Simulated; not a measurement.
Reactions of BFH5NSi, SMILES `FBN[SiH3]`.

Program: an electronic-structure code. Geometries: PBE0-D4/def2-TZVP. ΔE: electronic, gas phase. CBS: MP2 limit from def2 TZ/QZ plus the TZ coupled-cluster correction, frozen cores. This one scheme is used for every species. DFT in def2-TZVPP. For Mg outer-core shells are correlated without core-valence functions, which leaves a few kJ/mol of doubt a bond. Each species was taken in one conformer, which may not be the lowest.

```
                                                          reaction  CCSD(T)/CBS(def2) (kcal/mol)
                     `FBN[SiH3]` + `N=CO` → `O/C=N/BF` + `N[SiH3]`                             ?
              `FBN[SiH3]` + `[OH][MgH]` → `[MgH][O][SiH3]` + `NBF`                         -19.1
                         `FBN[SiH3]` + `OBO` → `OBOBF` + `N[SiH3]`                             ?
  `FBN[SiH3]` + `[AlH2][O][SiH3]` → `[SiH3][O][AlH][SiH3]` + `NBF`                           8.6
               `FBN[SiH3]` + `N[SiH2]S` → `N[SiH2]S[SiH3]` + `NBF`                          -5.3
                       `FBN[SiH3]` + `O=CO` → `O=CO[SiH3]` + `NBF`                          -8.9
                       `FBN[SiH3]` + `FBF` → `FBB(F)F` + `N[SiH3]`                             ?
`FBN[SiH3]` + `C1O[SiH2][SiH2]1` → `[SiH3][SiH]1CO[SiH2]1` + `NBF`                           7.8
                       `FBN[SiH3]` + `C#CN` → `C#CN[SiH3]` + `NBF`                          -1.9
                `FBN[SiH3]` + `[AlH3]` → `F[BH][AlH2]` + `N[SiH3]`                          42.2
```

Problem. Fill in the missing values. (Best estimate.)

Solution. The program gave: `FBN[SiH3]` + `N=CO` → `O/C=N/BF` + `N[SiH3]`: +11.0 kcal/mol; `FBN[SiH3]` + `OBO` → `OBOBF` + `N[SiH3]`: +2.4 kcal/mol; `FBN[SiH3]` + `FBF` → `FBB(F)F` + `N[SiH3]`: +41.2 kcal/mol.

Largest T1 diagnostic: 0.016, for `O=CO`.

Wall times of runs on species here (4 to 13 atoms): PBE0-D4/def2-TZVPP single point (23 runs), 0.35 to 7 s each; PBE0-D4/def2-TZVP relaxation (23 runs), 1.1 to 59 s each; CCSD(T)/def2-TZVPP single point (23 runs), 0.85 s to 4.2 min each; PBE0-D4/def2-TZVP vibrational analysis (19 runs), 4.2 s to 3.1 min each. They ran on 2 to 4 threads of various AMD EPYC, Arm Neoverse and Intel Xeon processors (where recorded). Some hosts were shared with other jobs. The program was a development build.
